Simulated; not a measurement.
**Ligand exchange: C2H5CdCl + CH3FO → C2H6CdO + CH2ClF**

Species: C2H5CdCl `C[CH2][Cd][Cl]`, singlet; CH3FO `OCF`, singlet; C2H6CdO `C[CH2][Cd][OH]`, singlet; CH2ClF (chlorofluoromethane) `FCCl`, singlet. The partners trade Cl for OH: Cd–Cl and C–OH bonds give way to Cd–OH and C–Cl.

Shapes, held fixed at every level: PBE0-D4/def2-TZVP. Flexible molecules stand in one conformer, not always the lowest. Programs: an electronic-structure code. The zero-point and thermal change to 298 K, harmonic and unscaled (PBE0-D4/def2-TZVP), is -6.2 kJ/mol.

```
               level                    kind  ΔH(298 K) (kJ/mol)  less CCSD(T)/def2-TZVPP core time (sum over the molecules)
    SPW92/def2-TZVPP                     LDA              +120.5                     -4.9                               12 s
r2SCAN-D4/def2-TZVPP                meta-GGA              +125.2                     -0.2                               43 s
 B3LYP-D4/def2-TZVPP           global hybrid              +125.9                     +0.5                               35 s
  wB97M-V/def2-TZVPP  range-separated hybrid              +129.9                     +4.5                               94 s
  wB97X-V/def2-TZVPP  range-separated hybrid              +129.8                     +4.4                               65 s
   B2PLYP/def2-TZVPP           double hybrid              +124.6                     -0.8                               43 s
  CCSD(T)/def2-TZVPP   coupled cluster or CI              +125.4                      0.0                             28 min
```

The highest level, CCSD(T)/def2-TZVPP, gives ΔH(298 K) = +125.4 kJ/mol; the levels span +120.5 to +129.9. The column of differences is taken from that level and isn't an error. No measured value is set beside it here. For atoms past krypton def2 sets carry core potentials with scalar relativity. Outer-core shells of Cd are correlated, in sets that cover them unevenly. Core time is wall time times threads, on shared x86 and Arm servers, and rough.

Cost: 32 timed runs behind this (inputs of 5 to 10 atoms) took 0.35 s to 3.9 min of wall time each (median 3.2 s), on 2 to 4 threads of Arm Neoverse V1 or Arm Neoverse V2 (where recorded). Of these: B3LYP-D4/def2-TZVPP single point (4 runs), 0.8 to 4.6 s each; wB97X-V/def2-TZVPP single point (4 runs), 1.7 to 8 s each; wB97M-V/def2-TZVPP single point (4 runs), 2.4 to 13 s each; CCSD(T)/def2-TZVPP single point (4 runs), 2.4 s to 3.9 min each. This isn't a like-for-like benchmark. Some hosts were shared, so the times are rough. The program was a development build.
